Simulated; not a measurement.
All-electron atom: Cl in [He] 2s2 2p5 3s2 3p6 (not the ground configuration).

All-electron calculation, Dirac Kohn-Sham, PBE, spin-unpolarised, spherical densities, finite nucleus; open shells fill j = l - 1/2 first; Fermi nuclear charge, rms radius 3.3654 fm. Program: a radial shooting solver on a logarithmic mesh with Libxc functionals.

Energy parts (eV):
part                      energy
total                 -12362.613
kinetic                12429.273
electron-nucleus      -29318.459
Hartree                 5264.531
exchange-correlation    -737.959

Orbitals (lengths in bohr, moments of r in powers of bohr; <r^-3> diverges for s and p1/2):
orbital  occ.  eigenvalue (eV)    <r^2>      <r>   <1/r>  <r^-3>  small-component weight
1s1/2       2        -2788.743  0.01112  0.09092   16.68       -                3.66e-03
2s1/2       2        -274.6275   0.2245   0.4351   3.385       -                6.00e-04
2p1/2       2        -216.9318   0.1916   0.3930   3.304       -                5.79e-04
2p3/2       3        -215.1292   0.1936   0.3952   3.279   107.1                5.75e-04
3s1/2       2         -23.0366    2.461    1.454  0.9582       -                1.03e-04
3p1/2       2         -10.3163    3.430    1.687  0.8171       -                7.85e-05
3p3/2       4         -10.1646    3.470    1.697  0.8119   9.081                7.77e-05

The highest occupied level is 3p3/2 at -10.165 eV. The electron density at the nucleus is 3611 e/bohr^3.

Cost: the run behind this needed 0.06 s of wall time on one thread (processor not recorded).
